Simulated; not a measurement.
Ce IV, 55 electrons, occupied as [Xe] 4f1 (the NIST ground configuration).

Calculated with a radial shooting solver on a logarithmic mesh with Libxc functionals: Dirac Kohn-Sham, BLYP, spin-unpolarised, spherical densities, finite nucleus; open shells are shared between the two j in proportion to 2j + 1; Fermi nuclear charge, rms radius 4.8771 fm.

Energy parts (eV):
| part | energy |
|---|---|
| total | -241206.63 |
| kinetic | 258771.23 |
| electron-nucleus | -586187.83 |
| Hartree | 91929.32 |
| exchange-correlation | -5719.35 |

Orbitals (lengths in bohr, moments of r in powers of bohr):
orbital	occ.	eigenvalue (eV)	<r^2>
1s1/2	2	-40260.09	0.0008208
2s1/2	2	-6463.479	0.01300
2p1/2	2	-6104.512	0.009532
2p3/2	4	-5657.736	0.01079
3s1/2	2	-1409.927	0.08865
3p1/2	2	-1257.812	0.08354
3p3/2	4	-1170.031	0.09108
3d3/2	4	-903.8234	0.07457
3d5/2	6	-884.9691	0.07671
4s1/2	2	-303.7227	0.4584
4p1/2	2	-247.2266	0.4896
4p3/2	4	-228.3361	0.5310
4d3/2	4	-135.5540	0.6329
4d5/2	6	-132.2447	0.6494
4f5/2	0.428571	-28.6456	1.434
4f7/2	0.571429	-28.3029	1.461
5s1/2	2	-63.4019	2.530
5p1/2	2	-47.6947	3.140
5p3/2	4	-44.7961	3.420
5d3/2	0	-23.7726	6.316
5d5/2	0	-23.4636	6.471
6s1/2	0	-20.9769	12.72

The highest occupied level is 4f7/2 at -28.303 eV. The electron density at the nucleus is 3.831e+05 e/bohr^3.

The calculation behind this took 0.2 s on one thread (processor not recorded).
